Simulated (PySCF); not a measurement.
## Substituent effects on chemical shifts

Parent skeleton `[CH3:1][O:2][SiH:3]1[CH2:4][CH:5]=[C:6]1[F:7]`; one hydrogen on atom 5 is replaced by X. Hydrogens on one atom are averaged.

PySCF 2.14 calculation with coordinates at the GFN2-xTB level and shielding tensors at PBE0/pcSseg-1 (GIAO); single conformer, non-relativistic, averaged over atoms made equivalent by symmetry, fast rotation or ring inversion, no solvent.

References, each an isolated molecule treated in the same way: 13C (σ = 186.93 ppm) and 29Si (σ = 349.16 ppm) and 1H (σ = 31.72 ppm) against TMS; 17O (σ = 336.08 ppm) vs H2O; 19F (σ = 170.95 ppm) against CFCl3.

Four derivatives gave (δ, ppm):
| compound | C1 | O2 | Si3 | C4 | C5 | C6 | F7 | H(C1) | H(Si3) |
| --- | --- | --- | --- | --- | --- | --- | --- | --- | --- |
| 1 | 54.1 | 25.4 | -32.9 | 19.3 | 154.8 | 145.6 | -144.2 | 3.99 | 5.33 |
| 2 | 54.2 | 26.7 | -17.1 | 17.1 | 149.0 | 169.7 | -102.2 | 3.98 | 5.44 |
| 3 | 54.2 | 25.4 | -17.5 | 15.6 | 143.2 | 173.7 | -87.9 | 4.00 | 5.49 |
| 4 | 54.3 | 25.8 | -16.1 | 14.2 | 142.6 | 175.0 | -91.1 | 4.01 | 5.50 |

Task: Their substituents are C2H5, OC2H5, isopropenyl, vinyl. Which is which?

Result: 1: X = OC2H5 (CCOC1=C(F)[Si@@H](OC)C1); 2: X = C2H5 (CCC1=C(F)[Si@H](OC)C1); 3: X = isopropenyl (C=C(C)C1=C(F)[Si@@H](OC)C1); 4: X = vinyl (C=CC1=C(F)[Si@H](OC)C1).

Unscaled 19F shifts against computed CFCl3 carry errors that often reach 10 to 50 ppm. Experimental scales use liquid or dissolved standards, which lie at an offset from isolated H2O (liquid H2O: subtract about 36 ppm).

Cost: 4 timed runs behind this (PBE0/pcSseg-1 NMR shielding; inputs of 18 to 21 atoms) needed 42 to 72 s of wall time each, on one thread of Arm Neoverse N1 or Arm Neoverse V1. The hosts were shared with other jobs, which can slow a run.
